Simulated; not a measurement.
PBE against PBE0 for TiH(OH)3, multiplicity 1. Each level is taken at its own relaxed geometries (where no basis is named, def2-TZVP; DFT functionals carry a dispersion term only where D3 is named).

The structure compared is the lowest at PBE0 among those that both levels reach and that pass the checks made (modes over 15 cm⁻¹, clear bonding, no singlet with degenerate open orbitals and, where defined, T1 under 0.022 for singlets or 0.03 for open shells and <S²> within 0.1 of the pure value). Its geometry at PBE0:

```xyz
8

Ti    -0.1118    -0.1489     0.1357
H     -0.9325    -1.2417     1.1327
O     -0.3997    -0.7650    -1.5151
H      0.0876    -1.2575    -2.1756
O      1.5869    -0.2597     0.6741
H      2.1877     0.2561     1.2120
O     -0.8889     1.4215     0.4786
H     -1.5291     1.9952     0.0575
```
Charge 0, spin multiplicity 1.

```tsv
quantity	PBE	PBE0	PBE − PBE0
four-coordinate with largest angles of 117° and 115° (C1) above four-coordinate with largest angles of 114° and 114° (C3) [sorted bond angles differing by up to 22°; H–O–Ti–O torsions 17/24/28/154/159/163° against 10/145°] (kcal/mol)	1.3	1.1	+0.2
mean O–H bond (Å)	0.969	0.957	+0.012
mean O–Ti bond (Å)	1.805	1.785	+0.020
mean Ti–H bond (Å)	1.712	1.692	+0.020
highest mode (cm⁻¹)	3776	3946	-170
harmonic zero-point energy (kcal/mol)	27.31	28.34	-1.03
```

Energy differences are electronic, without zero-point terms. The ab initio and DFT runs are restricted. Only some starts were tried; other isomers or loose complexes may lie lower. Modes are matched by rank, not by symmetry. 

PBE0 is itself an approximate functional, so these are differences between two approximations. Differences are taken before rounding.
Like structures have the same bonds, angles within 12° and torsions within 30°; open shells and d-metal species must also agree within 0.045 Å and 12 % in the top mode, and such a diatomic may not be both longer by over 0.015 Å and stiffer by over 3 % at one level, to screen out the grossest mismatches of electronic state.
Bonds are judged by distance (1.2 times the sum of covalent radii, 1.32 for bridging hydrogen, 1.5 where pieces are held stiffly; atoms across a flat four-ring of two O, N, S or halogen bridges, and doubly bridged s-block atoms, are not joined).
